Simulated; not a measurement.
The polonium ion Po67+, 17 electrons, occupied as [Ne] 3s2 3p5.

Method: scalar-relativistic Kohn-Sham, r2SCAN, spin-polarised, spherical densities, finite nucleus; open shells are filled with parallel spins first (spin-orbit coupling, left out, can overturn this in heavy ions); meta-GGA in the generalised Kohn-Sham scheme; Fermi nuclear charge, rms radius 5.5628 fm; computed with a radial shooting solver on a logarithmic mesh with Libxc functionals.

Energy parts (eV):
total: -461166.45
kinetic: 541391.44
electron-nucleus: -1041081.50
Hartree: 44016.73
exchange-correlation: -5493.12

Orbitals (lengths in bohr, moments of r in powers of bohr; <r^-3> diverges for s and p1/2; r(90%) holds 90 % of the orbital's charge):
| orbital | occ. | eigenvalue (eV) | r(90%) | <r^-3> | <r^4> |
|---|---|---|---|---|---|
| 1s up | 1 | -98901.39 | 0.0285 | - | 3.135e-07 |
| 1s down | 1 | -98894.67 | 0.0285 | - | 3.134e-07 |
| 2s up | 1 | -22271.35 | 0.101 | - | 0.00004272 |
| 2s down | 1 | -22269.27 | 0.101 | - | 0.00004269 |
| 2p up | 3 | -19821.52 | 0.0961 | 33240 | 0.00003547 |
| 2p down | 3 | -19816.65 | 0.0961 | 33220 | 0.00003546 |
| 3s up | 1 | -8804.990 | 0.230 | - | 0.001196 |
| 3s down | 1 | -8789.923 | 0.230 | - | 0.001198 |
| 3p up | 3 | -8087.515 | 0.234 | 9177 | 0.001251 |
| 3p down | 2 | -8072.336 | 0.234 | 9172 | 0.001254 |

The highest occupied level is 3p down at -8072.3 eV. For comparison, the ionisation energy in NIST's Atomic Spectra Database is 7950 eV (theoretical). In exact Kohn-Sham theory the highest level is minus the ionisation energy; the functional's error, spin-orbit coupling or QED terms that a run lacks, the filling of open shells and the uncertainty of a tabulated value can all part the two. Spin moment in Bohr magnetons: 1. The density falls to 0.001 e/bohr^3 at r = 0.50 bohr. The electron density at the nucleus is 3.479e+06 e/bohr^3 (large components only).

Time and hardware: the calculation behind this took 0.1 s of wall time on one thread (processor not recorded).
